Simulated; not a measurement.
Reactions of `[F][Ga]([F])[Cl]`.

Isolated molecules relaxed with PBE0-D4/def2-TZVP; ΔE leaves out vibrations. CBS: MP2 limit from def2 TZ/QZ plus the TZ coupled-cluster correction, frozen cores. This one scheme is used for every species, atoms too. DFT in def2-TZVPP. Open shells (•) are unrestricted, without spin–orbit coupling. Spin–orbit coupling would lower the free atoms: a little for F. Bonds to Ga, Se are less sure, by a few kJ/mol each and by 10 to 20 or more in all where they break to atoms, as the def2 sets lack core-valence functions. Scalar relativity is left out up to krypton. One conformer a species, not always the lowest.

```json
{"reaction": "`[F][Ga]([F])[Cl]` + H₂S → `[F][Ga]([SH])[Cl]` + H–F", "CCSD(T)/def2-SVP (kcal/mol)": "-0.4", "B97M-V (kcal/mol)": "-3.4", "B2PLYP (kcal/mol)": "-3.3", "PBE0-D4 (kcal/mol)": "-6.7"}
{"reaction": "`[F][Ga]([F])[Cl]` + `O=C/C=C\\O` → `[F][Ga-]1([Cl])[O]C=CC=[O+]1` + H–F", "CCSD(T)/def2-SVP (kcal/mol)": "-22.0", "B97M-V (kcal/mol)": "-21.7", "B2PLYP (kcal/mol)": "-21.1", "PBE0-D4 (kcal/mol)": "-22.7"}
{"reaction": "`[F][Ga]([F])[Cl]` → F• + `[F][Ga][Cl]`•", "CCSD(T)/def2-SVP (kcal/mol)": "120.7", "B97M-V (kcal/mol)": "122.8", "B2PLYP (kcal/mol)": "122.3", "PBE0-D4 (kcal/mol)": "119.5"}
{"reaction": "`[F][Ga]([F])[Cl]` + CH₃OH → `C[O][Ga]([F])[F]` + HCl", "CCSD(T)/def2-SVP (kcal/mol)": "12.7", "B97M-V (kcal/mol)": "14.8", "B2PLYP (kcal/mol)": "13.6", "PBE0-D4 (kcal/mol)": "15.4"}
{"reaction": "`[F][Ga]([F])[Cl]` + `C[SeH]` → `C[Se][Ga]([F])[F]` + HCl", "CCSD(T)/def2-SVP (kcal/mol)": "2.6", "B97M-V (kcal/mol)": "1.3", "B2PLYP (kcal/mol)": "0.3", "PBE0-D4 (kcal/mol)": "-0.9"}
{"reaction": "`[F][Ga]([F])[Cl]` + H₂S → `[F][Ga]([F])[SH]` + HCl", "CCSD(T)/def2-SVP (kcal/mol)": "5.0", "B97M-V (kcal/mol)": "3.8", "B2PLYP (kcal/mol)": "3.8", "PBE0-D4 (kcal/mol)": "2.8"}
```

(1) Give the CCSD(T)/CBS values in the same order. (Estimate.)

Largest T1 diagnostic: 0.018, for `O=C/C=C\O`.

## Answers

(1) The calculation gave: -6.3, -24.9, 127.6, 13.4, -1.2, 3.0 kcal/mol.

Wall times of runs on species here (2 to 11 atoms): PBE0-D4/def2-TZVPP single point (13 runs), 0.15 to 9.5 s each on 2 to 4 threads, plus one NVIDIA H100 GPU for one of the runs; PBE0-D4/def2-TZVP vibrational analysis (13 runs), 1.2 s to 5.2 min each on 2 to 4 threads, plus one NVIDIA H100 GPU for one of the runs. They ran on AMD EPYC 7R13 or Arm Neoverse V1 (where recorded). Some hosts and some GPUs were shared, and the program was a development build.
